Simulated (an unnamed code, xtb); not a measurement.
## C3H10GeSSi: which of two isomers lies lower

Structure a: `C=C(C)[S][GeH2][SiH3]`, a singlet. Structure b: `C[S][GeH2][SiH]1CC1`, a singlet. Both are isolated molecules in the gas phase, relaxed with r2SCAN-D4/def2-SVP, each in the lowest conformer that the search found.

Which of the two would you expect CCSD(T)/def2-SVP + ΔMP2/def2-TZVPP electronic energies to favour?

Structure a; the calculation gives E(b) − E(a) = +5.4 kcal/mol.

Level by level:

| level | geometry | E(b) − E(a) (kcal/mol) | departure from the last row (kcal/mol) | job, with rough time for the two |
| --- | --- | --- | --- | --- |
| GFN2-xTB | GFN2-xTB | +24.4 | +19.1 | optimisation |
| HF/STO-3G | GFN2-xTB | +0.6 | −4.7 | single point, 0.6 s |
| r2SCAN-D4/def2-SVP//GFN2-xTB | GFN2-xTB | +3.3 | −2.0 | single point, 5.4 s |
| r2SCAN-D4/def2-SVP | r2SCAN-D4/def2-SVP | +4.3 | −1.0 | optimisation, 2.8 min |
| HF/def2-SVP | r2SCAN-D4/def2-SVP | +10.2 | +4.9 | part of the CCSD(T) run |
| MP2/def2-SVP | r2SCAN-D4/def2-SVP | +7.1 | +1.7 | part of the CCSD(T) run |
| CCSD(T)/def2-SVP | r2SCAN-D4/def2-SVP | +9.3 | +3.9 | single point |
| CCSD(T)/def2-SVP + ΔMP2/def2-TZVPP | r2SCAN-D4/def2-SVP | +5.4 |  | single point, 2 min |

As drawn, b has 2 C–Si, 2 C–H in place of 1 C=C, 2 Si–H. Structure a has no ring, b a 3-membered ring.

None of the levels shown reverses the order. The largest departure from CCSD(T)/def2-SVP + ΔMP2/def2-TZVPP is that of GFN2-xTB, 19.1 kcal/mol. The last row adds to CCSD(T) the change of the MP2 difference between the two basis sets, here −3.9 kcal/mol, a large step that makes the value less sure.

With thermal terms from frequencies at re-optimised GFN2-xTB minima (ideal gas, soft modes damped towards free rotors, one conformer each, 298.15 K, 1 atm): on the last row, ΔE + ΔZPE = +8.8, ΔH = +8.6, ΔG = +8.7 kcal/mol.

The correlated steps freeze 22 core orbitals; the filled d shell of Ge is correlated, in a basis made for valence electrons. Run with the unnamed code, xtb 6.7.1; the last row on 4 threads of Arm Neoverse V2 on a shared host.
